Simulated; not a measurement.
Values are calculated unless marked as measured or tabulated.
All-electron atom: Tm II in [Kr] 4d10 4f13 5s1.5 5p6 6s1 6p0.5 (fractional occupations, a model configuration). Level of theory: scalar-relativistic Kohn-Sham, SCAN, spin-polarised, spherical densities, finite nucleus; open shells are filled with parallel spins first (spin-orbit coupling, left out, can overturn this in heavy ions); meta-GGA in the generalised Kohn-Sham scheme; Fermi nuclear charge, rms radius 5.2256 fm (a radial shooting solver on a logarithmic mesh with Libxc functionals).

Local quantities along the radius. ELF = 1/(1 + alpha^2) is the electron localisation function; alpha = (tau - tau_W)/tau_unif compares the Pauli kinetic energy density with that of the uniform gas (summed over spins); r v_xc is r times the local exchange-correlation potential of spin up (hartree bohr, multiplicative part alone); 4 pi r^2 rho is in e/bohr. tau is taken from the large components.

r (bohr),ELF,alpha,r v_xc,4 pi r^2 rho
0.001354,0.999,0.02488,-0.1526,9.105
0.00185,0.999,0.02716,-0.1850,14.57
0.002527,0.999,0.03110,-0.2268,22.74
0.003453,0.999,0.03783,-0.2791,34.29
0.004717,0.998,0.04974,-0.3419,49.33
0.006496,0.995,0.07305,-0.4164,67.06
0.008874,0.986,0.1208,-0.4975,83.07
0.01212,0.949,0.2323,-0.5933,92.43
0.01656,0.793,0.5113,-0.7543,91.37
0.02263,0.457,1.090,-0.6497,84.10
0.03091,0.334,1.413,-0.6982,85.04
0.04223,0.545,0.9132,-0.8871,104.3
0.0577,0.740,0.5931,-1.085,124.0
0.07882,0.619,0.7838,-0.8321,114.3
0.1077,0.344,1.381,-1.084,94.82
0.1471,0.559,0.8881,-1.418,106.5
0.201,0.730,0.6086,-1.564,104.4
0.2768,0.333,1.414,-1.285,61.45
0.3781,0.424,1.164,-1.093,55.92
0.5166,0.716,0.6292,-1.785,60.75
0.7057,0.505,0.9901,-1.312,35.50
0.9641,0.341,1.391,-1.326,17.79
1.317,0.511,0.9780,-1.175,10.57
1.799,0.424,1.166,-1.527,4.562
2.458,0.124,2.659,-0.7731,1.363
3.358,0.353,1.353,-0.3678,0.6190
4.588,0.661,0.7159,-0.8132,0.3049
6.268,0.249,1.739,0.4285,0.07052
8.563,0.011,9.522,-0.1992,0.006009
11.7,0.000,88.02,-0.05542,0.0001561

On this mesh the ELF has minima near r = 0.031, 0.11, 0.32, 0.96, 2.5 bohr, which separate the shells, and maxima near 0.058 (0.74), 0.20 (0.73), 0.52 (0.72), 1.5 (0.52), 4.6 (0.66).

Cost: the calculation behind this took 0.49 s of wall time on one thread of Arm Neoverse V2. The host was shared, so the time is rough.
